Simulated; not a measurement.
The numbers below are computed, except where a source is named.
Exchange energies: the exact (Fock) value of the Kohn-Sham orbitals and density-functional approximations, in hartree. Species: Ge3+ [Ar] 3d10 4s1; K [Ar] 4s1; Se4+ [Ar] 3d10 4s2; Tc [Kr] 4d5 5s2. Code: a radial shooting solver on a logarithmic mesh with Libxc functionals. Model: non-relativistic Kohn-Sham, exchange-only PBE, spin-polarised, spherical densities, point nucleus. Every spin shell is full or empty, so the densities are truly spherical. Functionals are evaluated on that one density, not self-consistently.

functional      Ge3+         K      Se4+        Tc
exact       -76.5739  -32.6237  -84.0547  -124.246
LDA          -72.203   -30.181   -79.332   -117.85
revPBE       -76.531   -32.569   -83.972   -123.95
RPBE         -76.591   -32.611   -84.036   -124.02
PW91         -76.695   -32.592   -84.160   -124.28
B86b         -76.744   -32.649   -84.209   -124.31
G96          -76.928   -32.656   -84.414   -124.69
revTPSS      -76.091   -32.448   -83.468   -123.18
r2SCAN       -76.636   -32.627   -84.085   -124.18

Timing: 4 timed runs behind this needed 0.21 to 0.31 s of wall time each, on one thread (processor not recorded).
